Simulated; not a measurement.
`P[SiH]1CC1`. Total charge 0; spin multiplicity 1.

| atom | x (Å) | y (Å) | z (Å) |
| --- | --- | --- | --- |
| P1 | 0.4686 | -0.2261 | 2.2095 |
| Si2 | 0.6219 | -0.0070 | -0.0048 |
| C3 | -0.7944 | -0.6620 | -1.0038 |
| C4 | -0.7753 | 0.8669 | -0.8517 |
| H5 | 1.4370 | 0.7719 | 2.5013 |
| H6 | 1.4097 | -1.2872 | 2.2953 |
| H7 | 1.9544 | 0.0407 | -0.6499 |
| H8 | -1.5978 | -1.1881 | -0.4989 |
| H9 | -0.5943 | -1.0512 | -1.9967 |
| H10 | -0.5630 | 1.4390 | -1.7490 |
| H11 | -1.5667 | 1.3031 | -0.2513 |

Task: What are the harmonic wavenumbers in cm⁻¹ at PBE0-D4/def2-TZVP (finite differences of forces, unscaled)? (An estimate is asked.)

Result: the program gave: 137, 157, 171, 444, 476, 587, 668, 683, 712, 734, 755, 763, 906, 953, 1006, 1027, 1097, 1198, 1417, 1433, 2240, 2403, 2411, 3135, 3138, 3209, 3225.

Task: Is this a minimum?

Result: Yes, all 27 modes are real.

Task: Give the ideal-gas thermochemistry at 298.15 K and 1 bar (rigid rotor, harmonic oscillator; point group Cs, symmetry number 1).

Result: Zero-point energy 209.8 kJ/mol; H(298) − E = 228.8 kJ/mol; entropy 325.0 J/(mol·K), of which translation 165.0, rotation 109.2, vibration 50.8; G(298) − E = 131.9 kJ/mol.

Task: And at 400, 500, 600, 800 and 1000 K?

Result: 
| T (K) | H − E (kJ/mol) | S (J/mol/K) | G − E (kJ/mol) |
| --- | --- | --- | --- |
| 400 | 240.5 | 358.7 | 97.1 |
| 500 | 254.2 | 389.1 | 59.7 |
| 600 | 269.5 | 417.0 | 19.3 |
| 800 | 304.0 | 466.4 | -69.2 |
| 1000 | 342.2 | 509.0 | -166.8 |

Wall times of runs on this molecule (11 atoms): PBE0-D4/def2-TZVP relaxation, 33 s; PBE0-D4/def2-TZVP vibrational analysis, 3.8 min. They ran on 2 threads of Arm Neoverse V1. The hosts were shared with other jobs. The program was a development build.
